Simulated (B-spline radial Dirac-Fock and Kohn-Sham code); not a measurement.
Calculated with an atomic code on a B-spline grid, using relaxed Dirac-Fock hole states (ΔSCF) with Breit and QED corrections and a finite nucleus. Correlation and solid-state effects are left out.

**Question.** An atom or ion in its tabulated ground configuration has these computed binding energies (the last is its least bound level). Which is it?

```
level  binding energy (eV)
   2s              22267.5
2p1/2              21521.7
3p1/2               7384.6
3d3/2               6148.8
3d5/2               5998.3
   4s               3685.4
   4p               3378.2
```

**Answer.** Ra⁵⁴⁺: Z = 88 with 34 electrons, [Ar] 3d10 4s2 4p4.

**Question.** Identify the element and charge state from the binding energies below (tabulated ground configuration; the least bound level is included).

```
level  binding energy (eV)
   1s              94083.6
   2s              21635.8
2p1/2              21034.8
2p3/2              18811.7
   3s               8725.3
   3p               8133.7
```

**Answer.** Pb⁶⁸⁺: Z = 82 with 14 electrons, [Ne] 3s2 3p2. The hydrogen-like estimate √(E/Ry) = 83.2 for the K level lies 1.2 above Z (screening lowers it, relativity raises it); the outermost level, at 8133.7 eV, fixes the charge.

**Question.** An atom or ion in its tabulated ground configuration has these computed binding energies (the last is its least bound level). Which is it?

| level | binding energy (eV) |
| --- | --- |
| K | 161935.8 |
| M2 | 9181.4 |
| N2 | 3283.5 |
| N5 | 2339.1 |
| O2 | 1518.0 |
| O3 | 1352.6 |
| O4,5 | 1190.1 |

**Answer.** Db³⁶⁺: Z = 105 with 69 electrons, [Xe] 4f14 5d1. The hydrogen-like estimate √(E/Ry) = 109.1 for the K level lies 4.1 above Z (screening lowers it, relativity raises it); the outermost level, at 1190.1 eV, fixes the charge.

**Question.** Identify the element and charge state from the binding energies below (tabulated ground configuration; the least bound level is included).

```
level  binding energy (eV)
    K             175460.3
   L1              42906.8
   L2              42008.6
   L3              33925.0
   M1              17308.5
```

**Answer.** Sg⁹⁴⁺: Z = 106 with 12 electrons, [Ne] 3s2. The hydrogen-like estimate √(E/Ry) = 113.6 for the K level lies 7.6 above Z (screening lowers it, relativity raises it); the outermost level, at 17308.5 eV, fixes the charge.

**Question.** An atom or ion in its tabulated ground configuration has these computed binding energies (the last is its least bound level). Which is it?

```
level  binding energy (eV)
    K             137783.8
   L1              31310.3
   L2              30465.9
   L3              25468.7
   M1              11966.8
   M3              10317.1
 M4,5               9726.8
```

**Answer.** Bk⁷⁵⁺: Z = 97 with 22 electrons, [Ar] 3d4. The hydrogen-like estimate √(E/Ry) = 100.6 for the K level lies 3.6 above Z (screening lowers it, relativity raises it); the outermost level, at 9726.8 eV, fixes the charge.
